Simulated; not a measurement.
Trial structure: F3H5Si3 (intended: SMILES F[SiH](F)[Si@H](F)[SiH3]), torsions set: F1-Si2-Si4-Si6 = 120 deg, Si2-Si4-Si6-H9 = 120 deg.

```xyz
11

F      1.4739    -1.6185     2.1237
Si     0.9430    -1.4811     0.5293
F      0.4785    -2.9983    -0.0412
Si    -0.8031    -0.0929     0.4475
F     -2.1424    -0.9088    -0.1717
Si    -0.3018     1.6310    -0.8790
H      2.0297    -0.9517    -0.3077
H     -1.1057     0.3979     1.8000
H     -1.2525     1.6799    -1.9995
H     -0.3841     2.8786    -0.1053
H      1.0644     1.4639    -1.3962
```
Charge 0, spin multiplicity 1.

Calculation: PBE/def2-TZVP, restricted.

After 30 energy evaluations the energy has fallen by 56.2 kJ/mol and the intended bonds are there. The end point (C1): minimum. The set torsions now read 52, 177°.

Final geometry:
```xyz
11

F      1.8912    -0.6539     1.6439
Si     1.0001    -1.5671     0.6539
F      0.5728    -2.8893     1.4707
Si    -0.9075    -0.2950     0.0606
F     -1.7277    -1.1288    -1.0780
Si    -0.3268     1.8340    -0.7653
H      1.8818    -2.0085    -0.4657
H     -1.7946    -0.1624     1.2619
H     -1.5501     2.5755    -1.2009
H      0.3465     2.5855     0.3394
H      0.6143     1.7098    -1.9207
```

Another start of this set ends 1.04 kJ/mol lower at this level (same bonds; that end against this one: another conformation, F–Si–Si–Si torsions 52/64° against 52/169°; C1). Bonds are judged by distance (1.2 times the sum of covalent radii, 1.32 for bridging hydrogen, 1.5 where pieces are held stiffly; atoms across a flat four-ring of two O, N, S or halogen bridges, and doubly bridged s-block atoms, are not joined).
